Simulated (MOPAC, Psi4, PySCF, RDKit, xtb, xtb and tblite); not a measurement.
Two geometries of C₄H₁₁N, SMILES CCCCN, relaxed at GFN2-xTB with one dihedral held; other torsions can differ between them too.

Structure A

```
16

C     -2.2582     0.3377     0.6260
C     -1.1027    -0.4460     0.0155
C      0.2370     0.2564     0.2278
C      1.4127    -0.5037    -0.4155
N      1.7109    -0.1384    -1.7889
H     -3.1997    -0.1842     0.4710
H     -2.3343     1.3241     0.1728
H     -2.1077     0.4646     1.6960
H     -1.0591    -1.4395     0.4670
H     -1.2826    -0.5773    -1.0551
H      0.1941     1.2683    -0.1846
H      0.4141     0.3488     1.3018
H      1.2157    -1.5781    -0.3924
H      2.3241    -0.3181     0.1605
H      1.9315     0.8505    -1.8464
H      0.9039    -0.3068    -2.3809
```

Structure B

```
16

C      2.2608     0.3770     0.6304
C      1.1319    -0.4571     0.0377
C     -0.2259     0.2182     0.2225
C     -1.3778    -0.5541    -0.4414
N     -1.5902    -1.9082     0.0344
H      3.2179    -0.1212     0.4936
H      2.3086     1.3512     0.1485
H      2.1031     0.5308     1.6961
H      1.1266    -1.4379     0.5203
H      1.3146    -0.6109    -1.0290
H     -0.1914     1.2216    -0.2067
H     -0.4333     0.3214     1.2918
H     -2.3106    -0.0043    -0.2841
H     -1.1999    -0.6134    -1.5191
H     -0.7789    -2.4835    -0.1629
H     -1.7312    -1.9069     1.0397
```

Problem. Which is lower in energy at the level M06-2X/def2-TZVP // GFN2-xTB (Psi4), and by how much?

Solution. B is lower, by 6.39 kJ/mol (dihedral C2–C3–C4–N5: 90° in A, 60° in B).

E(B) − E(A) in kJ/mol at the other levels, on the same two geometries: GFN2-xTB (xtb and tblite) -3.33; MMFF94 // GFN2-xTB (RDKit) -7.73; PBE/def2-TZVP // GFN2-xTB (Psi4) -5.36; PBE-D3(BJ)/def2-TZVP // GFN2-xTB (Psi4) -5.79; UFF // GFN2-xTB (RDKit) -3.04; PM6, restricted, heats of formation // GFN2-xTB (MOPAC) -0.83; PM3, restricted, heats of formation // GFN2-xTB (MOPAC) -0.57; GFN1-xTB // GFN2-xTB (xtb) -2.74; restricted B3LYP/6-31G*, spherical d, density fitting // GFN2-xTB (PySCF) -6.13; restricted B3LYP/6-311+G**, spherical d, density fitting // GFN2-xTB (PySCF) -4.89; restricted Hartree-Fock/3-21G // GFN2-xTB (PySCF) -7.14; restricted LDA (SVWN5)/6-31G*, spherical d, density fitting // GFN2-xTB (PySCF) -8.15.
